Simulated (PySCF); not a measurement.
H$_{3}$BClF$_{2}$N (SMILES FB(F)Cl.N), singlet, geometry from GFN2-xTB. Base run: B3LYP/6-31G, TDDFT in PySCF.

PySCF was given this input:
```python
from pyscf import gto, scf, dft, tdscf

mol = gto.M(
    atom='''
B     0.22600591    0.21040067    0.20681050
F     0.35233987    1.54360372    0.02260984
F     0.72285462   -0.20334995    1.39398515
Cl   -1.41188679   -0.46823370   -0.21518980
N     1.26048615   -0.47541875   -0.94587341
H     1.25023407   -1.48661111   -0.82833402
H     2.20069894   -0.10981192   -0.80199388
H     0.92095964   -0.22996029   -1.87373899
''',
    basis='6-31g',
    verbose=4,
)

mf = dft.RKS(mol)
mf.xc = 'b3lyp'
mf.kernel()
td = mf.TDDFT()
td.nstates = 5
td.kernel()
td.analyze()
```

The base run was repeated with changes; each row names its change, and settings that it needs were set with it.

```tsv
change	first excitation (eV)	oscillator strength of the first	second (eV)	core-seconds (rough)
base	7.44	0.002	7.61	40
nstates = 2	7.44	0.002	7.61	30
states = triplets; response = Tamm-Dancoff	7.41	-	7.47	20
functional = blyp	…	…	…	10
functional = camb3lyp	8.54	0.003	8.63	100
conv_tol = 1e-3	7.44	0.002	7.61	20
functional = pbe0	7.99	0.003	8.13	40
functional = m062x	…	0.004	…	100
functional = hf	11.22	0.101	11.52	10
functional = lc_wpbe	…	…	…	100
functional = bhandhlyp	9.02	0.004	9.06	60
```

Task: Some entries are withheld; supply them.

Result: 
- functional = blyp, first excitation (eV): 6.25
- functional = blyp, oscillator strength of the first: 0.001
- functional = blyp, second (eV): 6.50
- functional = m062x, first excitation (eV): 8.91
- functional = m062x, second (eV): 8.94
- functional = lc_wpbe, first excitation (eV): 9.93
- functional = lc_wpbe, oscillator strength of the first: 0.067
- functional = lc_wpbe, second (eV): 9.97

An iterative solver can miss low states, so a row lists the states that it found.
